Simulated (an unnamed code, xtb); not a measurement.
## Ranking isomers of C6H4N2O

3 gas-phase structures of C6H4N2O, from a drawn sample of its isomers (lower ones may exist). Each was relaxed with GFN2-xTB; where two conformers were screened, the lower at r2SCAN-D4/def2-SVP is listed:

A. `C#Cc1cnn(C=O)c1`, a singlet
B. `c1cnc2ocnc2c1`, a singlet
C. `C=Nc1occc1C#N`, a singlet

Task: Which do you expect lowest at r2SCAN-D4/def2-SVP, and how would the others follow?

Result: Calculated order at r2SCAN-D4/def2-SVP: B (0.000), C (1.790), A (2.454) eV.

Energies above the lowest of each column, in eV; the last columns are at PBE0-D3(BJ)/def2-SVP geometries:

```tsv
structure	GFN2-xTB	HF/STO-3G	r2SCAN-D4/def2-SVP	PBE0-D3(BJ)/def2-SVP	CCSD(T)/def2-SVP + ΔMP2/def2-TZVPP
B	0.000	0.000	0.000	0.000	0.000
C	2.135	1.881	1.790	1.861	1.446
A	2.541	3.330	2.454	2.494	2.200
```

Every level run on B puts it lowest or level with the lowest. Flexible structures stand in one conformer each, not always the lowest. ΔMP2 is the change of the MP2 energy from the smaller to the larger basis.

Programs: unnamed code, xtb 6.7.1.

Wall time of the runs with 13 atoms in the input: unnamed code (15 runs), 0.32 to 68 s each. They ran on 4 threads of Arm Neoverse N1. The hosts were shared, and the unnamed code was a development build.
